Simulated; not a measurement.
Relaxation of C3H12Si2 (intended: SMILES CC(C)([SiH3])[SiH3]; all coordinates scaled by 1.20). Method: PBE0/def2-TZVP, restricted as run.

Input:
```yaml
crystal:
  periodic: [false, false, false]
  atoms:
    - { symbol: C, position_ang: [-0.0955, -1.147, 1.555] }
    - { symbol: C, position_ang: [-0.0013, -0.1567, 0.0062] }
    - { symbol: C, position_ang: [0.0758, -1.2674, -1.4597] }
    - { symbol: Si, position_ang: [-1.8139, 1.1808, -0.1503] }
    - { symbol: Si, position_ang: [1.833, 1.1593, 0.0579] }
    - { symbol: H, position_ang: [-1.1819, -1.9209, 1.5506] }
    - { symbol: H, position_ang: [-0.1518, -0.3507, 2.624] }
    - { symbol: H, position_ang: [0.9751, -1.9337, 1.6737] }
    - { symbol: H, position_ang: [0.1444, -0.5589, -2.5881] }
    - { symbol: H, position_ang: [-1.0076, -2.0434, -1.5168] }
    - { symbol: H, position_ang: [1.1494, -2.0562, -1.3936] }
    - { symbol: H, position_ang: [-3.2734, 0.1902, -0.1937] }
    - { symbol: H, position_ang: [-1.8784, 2.2565, 1.2473] }
    - { symbol: H, position_ang: [-1.7151, 2.1417, -1.6272] }
    - { symbol: H, position_ang: [1.7508, 2.235, 1.4544] }
    - { symbol: H, position_ang: [3.2761, 0.1514, 0.1802] }
    - { symbol: H, position_ang: [1.9142, 2.1202, -1.42] }
basis:
  gaussian: { orbitals: def2-TZVP }
hamiltonian:
  xc: pbe0
magnetization:
  spin_polarized: false
relax:
  f_tol: 0.004
  max_steps: 150
  escape_saddle: false
```

Output:

```
[...]
mean field evaluation 8: about -19042.5884 eV, gradient 4.1e-2 eV
mean field evaluation 16: about -19042.6392 eV, gradient 6.1e-5 eV
mean field -19042.63923565 eV, -699.8040843457 hartree, gradient 4.5e-5 eV, S^2 0.000000; 0 other end points of the search recorded, 0 dependent functions left out
the calculation of the forces begins
reference -19042.63928143 eV, -699.8040860280 hartree; 29, 29 occupied and 210, 210 virtual orbitals, 1604 factors
relax step   1: F+E_penalty+E_count = -19042.63923565 eV  Δ(F+E_penalty+E_count) = +0.000e0 eV  max|allowed force component| = 3.766e0 eV/Å  Δτ_max = 0.0000 Å  (29 SCF iters, accepted)
these checks for a lower state are left out or cut short: starts, cluster_reference, orbital_swaps, neighbouring_geometries, increment
integrals: 0.20 GiB planned
1604 factors; their error is unknown
mean field: 1.65 GiB planned
mean field -19049.10019268 eV, -700.0415201371 hartree, gradient 1.1e-5 eV, S^2 0.000000; 0 other end points of the search recorded, 0 dependent functions left out
the calculation of the forces begins
reference -19049.10023638 eV, -700.0415217432 hartree; 29, 29 occupied and 210, 210 virtual orbitals, 1604 factors
relax step   2: F+E_penalty+E_count = -19049.10019268 eV  Δ(F+E_penalty+E_count) = -6.461e0 eV  max|allowed force component| = 2.485e0 eV/Å  Δτ_max = 0.1950 Å  (37 SCF iters, accepted)
these checks for a lower state are left out or cut short: starts, cluster_reference, orbital_swaps, neighbouring_geometries, increment
integrals: 0.20 GiB planned
1604 factors; their error is unknown
mean field: 1.68 GiB planned
mean field evaluation 32: about -19051.8406 eV, gradient 1.9e-5 eV
mean field -19051.84056813 eV, -700.1422270776 hartree, gradient 1.9e-5 eV, S^2 0.000000; 0 other end points of the search recorded, 0 dependent functions left out
the calculation of the forces begins
reference -19051.84060937 eV, -700.1422285929 hartree; 29, 29 occupied and 210, 210 virtual orbitals, 1604 factors
relax step   3: F+E_penalty+E_count = -19051.84056813 eV  Δ(F+E_penalty+E_count) = -2.740e0 eV  max|allowed force component| = 1.769e0 eV/Å  Δτ_max = 0.1959 Å  (30 SCF iters, accepted)
these checks for a lower state are left out or cut short: starts, cluster_reference, orbital_swaps, neighbouring_geometries, increment
integrals: 0.20 GiB planned
1604 factors; their error is unknown
mean field: 1.72 GiB planned
mean field -19052.69630141 eV, -700.1736746954 hartree, gradient 9.6e-6 eV, S^2 0.000000; 0 other end points of the search recorded, 0 dependent functions left out
the calculation of the forces begins
reference -19052.69634102 eV, -700.1736761511 hartree; 29, 29 occupied and 210, 210 virtual orbitals, 1604 factors
relax step   4: F+E_penalty+E_count = -19052.69630141 eV  Δ(F+E_penalty+E_count) = -8.557e-1 eV  max|allowed force component| = 3.625e-1 eV/Å  Δτ_max = 0.1909 Å  (30 SCF iters, accepted)
these checks for a lower state are left out or cut short: starts, cluster_reference, orbital_swaps, neighbouring_geometries, increment
integrals: 0.20 GiB planned
1604 factors; their error is unknown
mean field: 1.73 GiB planned
mean field -19052.71892228 eV, -700.1745059972 hartree, gradient 1.0e-5 eV, S^2 0.000000; 0 other end points of the search recorded, 0 dependent functions left out
the calculation of the forces begins
reference -19052.71896160 eV, -700.1745074419 hartree; 29, 29 occupied and 210, 210 virtual orbitals, 1604 factors
relax step   5: F+E_penalty+E_count = -19052.71892228 eV  Δ(F+E_penalty+E_count) = -2.262e-2 eV  max|allowed force component| = 1.415e-1 eV/Å  Δτ_max = 0.0715 Å  (31 SCF iters, accepted)
these checks for a lower state are left out or cut short: starts, cluster_reference, orbital_swaps, neighbouring_geometries, increment
integrals: 0.20 GiB planned
1604 factors; their error is unknown
mean field: 1.73 GiB planned
mean field -19052.72180937 eV, -700.1746120958 hartree, gradient 1.0e-5 eV, S^2 0.000000; 0 other end points of the search recorded, 0 dependent functions left out
the calculation of the forces begins
reference -19052.72184873 eV, -700.1746135423 hartree; 29, 29 occupied and 210, 210 virtual orbitals, 1604 factors
relax step   6: F+E_penalty+E_count = -19052.72180937 eV  Δ(F+E_penalty+E_count) = -2.887e-3 eV  max|allowed force component| = 4.862e-2 eV/Å  Δτ_max = 0.0156 Å  (31 SCF iters, accepted)
these checks for a lower state are left out or cut short: starts, cluster_reference, orbital_swaps, neighbouring_geometries, increment
integrals: 0.20 GiB planned
1604 factors; their error is unknown
mean field: 1.72 GiB planned
mean field -19052.72266223 eV, -700.1746434377 hartree, gradient 1.0e-5 eV, S^2 0.000000; 0 other end points of the search recorded, 0 dependent functions left out
the calculation of the forces begins
reference -19052.72270162 eV, -700.1746448853 hartree; 29, 29 occupied and 210, 210 virtual orbitals, 1604 factors
relax step   7: F+E_penalty+E_count = -19052.72266223 eV  Δ(F+E_penalty+E_count) = -8.529e-4 eV  max|allowed force component| = 2.535e-2 eV/Å  Δτ_max = 0.0197 Å  (31 SCF iters, accepted)
these checks for a lower state are left out or cut short: starts, cluster_reference, orbital_swaps, neighbouring_geometries, increment
integrals: 0.20 GiB planned
1604 factors; their error is unknown
mean field: 1.72 GiB planned
mean field evaluation 64: about -19052.7225 eV, gradient 4.4e-1 eV
mean field -19052.72281050 eV, -700.1746488865 hartree, gradient 1.0e-5 eV, S^2 0.000000; 0 other end points of the search recorded, 0 dependent functions left out
the calculation of the forces begins
reference -19052.72284991 eV, -700.1746503348 hartree; 29, 29 occupied and 210, 210 virtual orbitals, 1604 factors
relax step   8: F+E_penalty+E_count = -19052.72281050 eV  Δ(F+E_penalty+E_count) = -1.483e-4 eV  max|allowed force component| = 2.150e-2 eV/Å  Δτ_max = 0.0102 Å  (31 SCF iters, accepted)
these checks for a lower state are left out or cut short: starts, cluster_reference, orbital_swaps, neighbouring_geometries, increment
integrals: 0.20 GiB planned
1604 factors; their error is unknown
mean field: 1.73 GiB planned
mean field -19052.72284164 eV, -700.1746500311 hartree, gradient 1.0e-5 eV, S^2 0.000000; 0 other end points of the search recorded, 0 dependent functions left out
the calculation of the forces begins
reference -19052.72288106 eV, -700.1746514795 hartree; 29, 29 occupied and 210, 210 virtual orbitals, 1604 factors
relax step   9: F+E_penalty+E_count = -19052.72284164 eV  Δ(F+E_penalty+E_count) = -3.115e-5 eV  max|allowed force component| = 3.286e-3 eV/Å  Δτ_max = 0.0025 Å  (32 SCF iters, accepted)
integrals: 0.20 GiB planned
1604 factors; their error is unknown
mean field: 1.73 GiB planned
mean field evaluation 96: about -19052.7228 eV, gradient 2.8e-4 eV
mean field -19052.72284164 eV, -700.1746500311 hartree, gradient 1.0e-5 eV, S^2 0.000000; 1 other end points of the search recorded, 0 dependent functions left out
the calculation of the forces begins
reference -19052.72288106 eV, -700.1746514795 hartree; 29, 29 occupied and 210, 210 virtual orbitals, 1604 factors
Total energy: -19052.72288106 eV, -700.1746514795 hartree
Atom 0 at    -0.079559    -0.941869     1.296179 Å, force    -0.000215    -0.001883     0.003286 eV/Å
Atom 1 at    -0.000952    -0.114943     0.004531 Å, force    -0.000046    -0.002033     0.000079 eV/Å
Atom 2 at     0.063339    -1.042273    -1.217871 Å, force     0.000152    -0.002140    -0.003130 eV/Å
Atom 3 at    -1.531677     0.977768    -0.126115 Å, force    -0.000534     0.002513    -0.000130 eV/Å
Atom 4 at     1.547485     0.959535     0.049633 Å, force     0.000625     0.002565    -0.000068 eV/Å
Atom 5 at    -0.966160    -1.585814     1.297627 Å, force    -0.001241    -0.000740    -0.001484 eV/Å
Atom 6 at    -0.126921    -0.314291     2.190434 Å, force     0.000088     0.001898    -0.001293 eV/Å
Atom 7 at     0.793499    -1.596171     1.398094 Å, force     0.001383    -0.000757    -0.001357 eV/Å
Atom 8 at     0.120286    -0.487986    -2.158782 Å, force    -0.000050     0.001995     0.001139 eV/Å
Atom 9 at    -0.820307    -1.688295    -1.268422 Å, force    -0.001405    -0.000625     0.001388 eV/Å
Atom 10 at     0.939357    -1.698654    -1.168025 Å, force     0.001218    -0.000640     0.001561 eV/Å
Atom 11 at    -2.746998     0.114760    -0.160727 Å, force    -0.000016    -0.000535     0.000020 eV/Å
Atom 12 at    -1.634673     1.891630     1.044446 Å, force    -0.000266     0.000241     0.000197 eV/Å
Atom 13 at    -1.497453     1.795216    -1.369726 Å, force    -0.000241     0.000224    -0.000245 eV/Å
Atom 14 at     1.527426     1.872901     1.224931 Å, force     0.000231     0.000241     0.000206 eV/Å
Atom 15 at     2.748559     0.082195     0.152939 Å, force     0.000063    -0.000546     0.000025 eV/Å
Atom 16 at     1.664648     1.776489    -1.189247 Å, force     0.000253     0.000224    -0.000197 eV/Å
Dipole moment:    -0.001598    -0.195051     0.007699 e Å
```

Vibrations at the relaxed geometry, end of the output:

```
Atom 10 at     0.939357    -1.698654    -1.168025 Å, force     0.001218    -0.000641     0.001561 eV/Å
Atom 11 at    -2.746998     0.114760    -0.160727 Å, force    -0.000016    -0.000536     0.000020 eV/Å
Atom 12 at    -1.634673     1.891630     1.044446 Å, force    -0.000266     0.000241     0.000196 eV/Å
Atom 13 at    -1.497453     1.795216    -1.369727 Å, force    -0.000241     0.000223    -0.000244 eV/Å
Atom 14 at     1.527426     1.872901     1.224931 Å, force     0.000231     0.000240     0.000206 eV/Å
Atom 15 at     2.748559     0.082195     0.152940 Å, force     0.000063    -0.000546     0.000025 eV/Å
Atom 16 at     1.664648     1.776489    -1.189247 Å, force     0.000253     0.000224    -0.000197 eV/Å
Dipole moment:    -0.001598    -0.195052     0.007699 e Å
Vibrations: 106.47 161.54 161.83 192.45 231.43 232.47 236.94 268.36 318.26 509.95 562.68 618.95 663.76 683.00 780.06 903.75 920.19 938.44 940.00 940.75 945.95 946.66 971.50 1029.48 1131.25 1153.44 1196.78 1391.19 1411.90 1475.55 1485.73 1492.56 1499.05 2199.34 2204.38 2212.70 2216.01 2219.48 2223.79 3018.87 3019.96 3079.17 3081.58 3105.11 3105.85 cm⁻¹, zero-point energy 3.607232 eV
```

Outcome: the intended bonds are there; minimum. Another start of this set ends 27.2 kcal/mol lower at this level (C[Si](C)(C)[SiH3]; C3v). Bonds are judged by distance (1.2 times the sum of covalent radii, 1.32 for bridging hydrogen, 1.5 where pieces are held stiffly; atoms across a flat four-ring of two O, N, S or halogen bridges, and doubly bridged s-block atoms, are not joined).
